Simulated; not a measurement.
Total energies of `C[O][In]([SH])[Cl]`.

Z-matrix (Å, degrees):
```
C
O 1 1.409
H 1 1.097 2 113.7
H 1 1.096 2 109.3 3 120.5
H 1 1.096 2 110.0 3 -121.0
In 2 1.964 1 122.9 3 7.0
Cl 6 2.318 2 115.3 1 -1.8
S 6 2.351 2 121.4 1 178.7
H 8 1.346 6 91.8 2 -0.5
```

Total charge 0; spin multiplicity 1. Correlated methods include outer-core shells of In, which these sets cover unevenly. In: def2 effective core potential. The geometry is a stationary point of PBE0-D4/def2-TZVP. It is one conformer, not always the lowest. Basis def2-TZVPP.

RPA on PBE orbitals: Hartree–Fock energy of these orbitals -1161.39303 Eh, correlation -1.65894 Eh (frozen core).

```
             functional                                       kind  energy without D4 (Eh)  D4 term (kJ/mol)
            LDA (SPW92)                                        LDA             -1160.33749                 –
                    PBE                                        GGA             -1163.93684             -20.8
                 revPBE                                        GGA             -1164.28419             -51.8
                   BLYP                                        GGA             -1164.34562             -43.3
                 r2SCAN                                   meta-GGA             -1164.38351              -5.2
                 B97M-V                         meta-GGA with VV10             -1164.18997                 –
                   PBE0         global hybrid, 25 % exact exchange             -1164.00933             -18.0
                  B3LYP                        global hybrid, 20 %             -1164.53057             -33.7
                r2SCANh                      meta-GGA hybrid, 10 %             -1164.35916              -5.6
                r2SCAN0                      meta-GGA hybrid, 25 %             -1164.32443              -6.3
HSE06 (plane-wave form)                            screened hybrid             -1163.98735             -17.2
                  BHLYP                        global hybrid, 50 %             -1164.28384             -30.5
              CAM-B3LYP                     range-separated hybrid             -1164.38473             -18.9
                LC-ωPBE                long-range corrected hybrid             -1164.15005                 –
                ωB97X-V       range-separated hybrid GGA with VV10             -1164.24323                 –
                ωB97M-V  range-separated hybrid meta-GGA with VV10             -1164.28801                 –
                 B2PLYP                              double hybrid             -1163.87425                 –
               PBE-QIDH                              double hybrid             -1163.62229                 –
```

B3LYP takes the VWN-RPA correlation (the form of Gaussian; ORCA's B3LYP/G). HSE06 is the plane-wave form, built on full-range PBE exchange. The double hybrids freeze the cores in their second-order part.

LC-ωPBE has ω = 0.4 bohr⁻¹.

Wall times of runs on this molecule (9 atoms): LC-wPBE/def2-TZVPP single point, 3.1 s; PBE0-D4/def2-TZVPP single point, 3.9 s; wB97X-V/def2-TZVPP single point, 9.5 s; wB97M-V/def2-TZVPP single point, 14 s; PBE0-D4/def2-TZVP relaxation, 1.9 min; PBE0-D4/def2-TZVP vibrational analysis, 2.9 min. They ran on 4 threads of Arm Neoverse V2. The hosts were shared, and the program was a development build.
